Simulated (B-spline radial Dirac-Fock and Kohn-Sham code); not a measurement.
## Diagram lines of Bh⁷¹⁺

System: bohrium as Bh⁷¹⁺ in the configuration [Ar] 3d10 4s2 4p6 (predicted ground configuration).

Input of the calculation (task.json; shells as n, l, electrons):

```json
{"items": [{
  "Z": 107,
  "q": 71,
  "cfg": [[1, 0, 2], [2, 0, 2], [2, 1, 6], [3, 0, 2], [3, 1, 6], [3, 2, 10], [4, 0, 2], [4, 1, 6]],
  "A": 270,
  "rrms": 5.9733,
  "do": ["binding"]
}]}
```

Run with: `python xray_run.py task.json out`

The computed values come from a radial atomic solver: multi-electron Dirac-Fock with separately optimised hole states, Breit and Lamb-shift corrections added in first order. A line energy is the difference of two single-hole energies; the list is a selection of electric-dipole transitions between resolved j subshells. No correlation.

```csv
line,energy (keV),wavelength (Å)
Kβ2' (K-N3),168.045,0.073781
Kβ2'' (K-N2),167.331,0.074095
Kβ1 (K-M3),162.602,0.076250
Kβ3 (K-M2),160.527,0.077236
Kα1 (K-L3),144.425,0.085847
Kα2 (K-L2),136.122,0.091083
Lγ3 (L1-N3),32.955,0.37622
Lγ2 (L1-N2),32.241,0.38455
Lγ5 (L2-N1),30.984,0.40015
Lβ3 (L1-M3),27.512,0.45065
Lβ1 (L2-M4),27.156,0.45657
Lβ4 (L1-M2),25.438,0.48740
Lη (L2-M1),23.944,0.51781
Lβ6 (L3-N1),22.682,0.54661
Lα1 (L3-M5),19.230,0.64475
Lα2 (L3-M4),18.854,0.65762
Lℓ (L3-M1),15.642,0.79264
Mζ1 (M5-N3),4.3903,2.8240
Mζ2 (M4-N2),4.0528,3.0593
```
